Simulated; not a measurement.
`COc1ccc(-c2cc3sc(-c4cc5sc(-c6cc7sc(-c8cc9sc(-c%10cc%11sc(-c%12cc%13sc(-c%14ccc(C(F)=C(F)F)cc%14)cc%13s%12)cc%11s%10)cc9s8)cc7s6)cc5s4)cc3s2)cc1`. Total charge 0; singlet. Geometry PBE-D4/def2-SVP; atoms count from 1.

```xyz
90

C     6.462    7.394  -21.875
O     7.267    7.446  -20.711
C     6.754    6.964  -19.548
C     5.469    6.398  -19.409
C     5.040    5.937  -18.158
C     5.866    6.012  -17.013
C     5.404    5.519  -15.718
C     4.315    4.694  -15.439
C     4.184    4.440  -14.052
S     3.084    3.515  -13.068
C     3.952    3.969  -11.592
C     3.499    3.483  -10.316
C     2.423    2.634  -10.037
C     2.296    2.387   -8.650
S     1.209    1.455   -7.659
C     2.062    1.942   -6.186
C     1.611    1.470   -4.904
C     0.547    0.610   -4.614
C     0.415    0.392   -3.223
S    -0.667   -0.531   -2.216
C     0.165    0.009   -0.750
C    -0.290   -0.432    0.541
C    -1.358   -1.280    0.851
C    -1.489   -1.470    2.246
S    -2.565   -2.376    3.272
C    -1.738   -1.799    4.727
C    -2.173   -2.217    6.034
C    -1.492   -2.072    7.247
C    -2.234   -2.596    8.329
S    -1.971   -2.740   10.045
C    -3.530   -3.551   10.260
C    -3.937   -3.969   11.576
C    -3.223   -3.880   12.774
C    -3.960   -4.400   13.864
S    -3.672   -4.588   15.568
C    -5.261   -5.329   15.808
C    -5.677   -5.752   17.140
C    -4.768   -5.793   18.227
C    -5.164   -6.191   19.503
C    -6.505   -6.575   19.756
C    -6.998   -6.999   21.063
F    -8.307   -7.345   21.121
C    -6.327   -7.092   22.241
F    -6.887   -7.490   23.369
F    -5.043   -6.799   22.398
C    -7.419   -6.541   18.673
C    -7.016   -6.137   17.402
C    -5.972   -5.415   14.609
C    -5.238   -4.892   13.519
S    -5.532   -4.703   11.812
C    -4.214   -3.694    9.049
C    -3.481   -3.154    7.967
S    -3.743   -3.006    6.252
C    -0.668   -0.953    4.415
C    -0.532   -0.776    3.021
S     0.550    0.127    1.998
C     1.233    0.862   -1.044
C     1.367    1.074   -2.434
S     2.446    2.003   -3.437
C     3.139    2.788   -6.467
C     3.265    3.035   -7.853
S     4.351    3.970   -8.842
C     5.042    4.799  -11.867
C     5.166    5.061  -13.252
S     6.262    5.983  -14.241
C     7.156    6.581  -17.178
C     7.592    7.051  -18.414
H     5.519    7.973  -21.753
H     7.059    7.847  -22.688
H     6.204    6.348  -22.155
H     4.788    6.322  -20.267
H     4.024    5.525  -18.071
H     3.662    4.278  -16.217
H     1.770    2.222  -10.817
H    -0.094    0.170   -5.389
H    -2.004   -1.731    0.086
H    -0.493   -1.624    7.323
H    -2.212   -3.457   12.836
H    -3.715   -5.516   18.065
H    -4.420   -6.207   20.308
H    -8.464   -6.830   18.847
H    -7.763   -6.106   16.595
H    -6.974   -5.855   14.535
H    -5.197   -4.176    8.971
H    -0.040   -0.476    5.178
H     1.875    1.305   -0.271
H     3.795    3.200   -5.688
H     5.709    5.189  -11.086
H     7.837    6.644  -16.315
H     8.593    7.490  -18.537
```

Single mean-field runs in def2-SVP are fitted with def2-universal-jkfit.

Q: Estimate the Mulliken populations of the heavy atoms from the PBE0/def2-SVP orbitals of the program.

A: 
| atom | charge (e) |
| --- | --- |
| C1 | 0.09 |
| O2 | -0.34 |
| C3 | 0.21 |
| C4 | -0.10 |
| C5 | -0.04 |
| C6 | 0.05 |
| C7 | -0.11 |
| C8 | -0.02 |
| C9 | -0.06 |
| S10 | 0.14 |
| C11 | -0.10 |
| C12 | -0.10 |
| C13 | -0.03 |
| C14 | -0.06 |
| S15 | 0.15 |
| C16 | -0.10 |
| C17 | -0.10 |
| C18 | -0.03 |
| C19 | -0.06 |
| S20 | 0.15 |
| C21 | -0.10 |
| C22 | -0.10 |
| C23 | -0.03 |
| C24 | -0.06 |
| S25 | 0.16 |
| C26 | -0.11 |
| C27 | -0.11 |
| C28 | -0.01 |
| C29 | -0.06 |
| S30 | 0.14 |
| C31 | -0.10 |
| C32 | -0.10 |
| C33 | -0.03 |
| C34 | -0.05 |
| S35 | 0.14 |
| C36 | -0.12 |
| C37 | 0.07 |
| C38 | -0.05 |
| C39 | -0.02 |
| C40 | -0.04 |
| C41 | 0.18 |
| F42 | -0.21 |
| C43 | 0.35 |
| F44 | -0.15 |
| F45 | -0.16 |
| C46 | -0.02 |
| C47 | -0.03 |
| C48 | -0.02 |
| C49 | -0.06 |
| S50 | 0.15 |
| C51 | -0.03 |
| C52 | -0.06 |
| S53 | 0.16 |
| C54 | -0.01 |
| C55 | -0.06 |
| S56 | 0.14 |
| C57 | -0.03 |
| C58 | -0.06 |
| S59 | 0.14 |
| C60 | -0.03 |
| C61 | -0.06 |
| S62 | 0.14 |
| C63 | -0.03 |
| C64 | -0.06 |
| S65 | 0.13 |
| C66 | -0.05 |
| C67 | -0.04 |
Mulliken values depend strongly on the basis.

Q: And the Mayer bond orders between heavy atoms (over 0.3, the first 40 of 80)?

A: C1–O2 0.95 (1.42 Å); O2–C3 1.11 (1.36 Å); C3–C4 1.30 (1.41 Å); C3–C67 1.34 (1.41 Å); C4–C5 1.40 (1.40 Å); C5–C6 1.37 (1.41 Å); C6–C7 1.10 (1.46 Å); C6–C66 1.31 (1.42 Å); C7–C8 1.52 (1.39 Å); C7–S65 1.10 (1.77 Å); C8–C9 1.28 (1.42 Å); C9–S10 1.08 (1.74 Å); C9–C64 1.40 (1.41 Å); S10–C11 1.10 (1.77 Å); C11–C12 1.21 (1.44 Å); C11–C63 1.49 (1.40 Å); C12–C13 1.48 (1.40 Å); C12–S62 1.10 (1.77 Å); C13–C14 1.30 (1.41 Å); C14–S15 1.08 (1.74 Å); C14–C61 1.39 (1.41 Å); S15–C16 1.10 (1.77 Å); C16–C17 1.22 (1.44 Å); C16–C60 1.48 (1.40 Å); C17–C18 1.48 (1.40 Å); C17–S59 1.10 (1.77 Å); C18–C19 1.30 (1.41 Å); C19–S20 1.08 (1.74 Å); C19–C58 1.39 (1.41 Å); S20–C21 1.10 (1.77 Å); C21–C22 1.22 (1.44 Å); C21–C57 1.48 (1.40 Å); C22–C23 1.48 (1.40 Å); C22–S56 1.10 (1.77 Å); C23–C24 1.30 (1.41 Å); C24–S25 1.08 (1.74 Å); C24–C55 1.39 (1.41 Å); S25–C26 1.10 (1.77 Å); C26–C27 1.18 (1.44 Å); C26–C54 1.50 (1.40 Å).
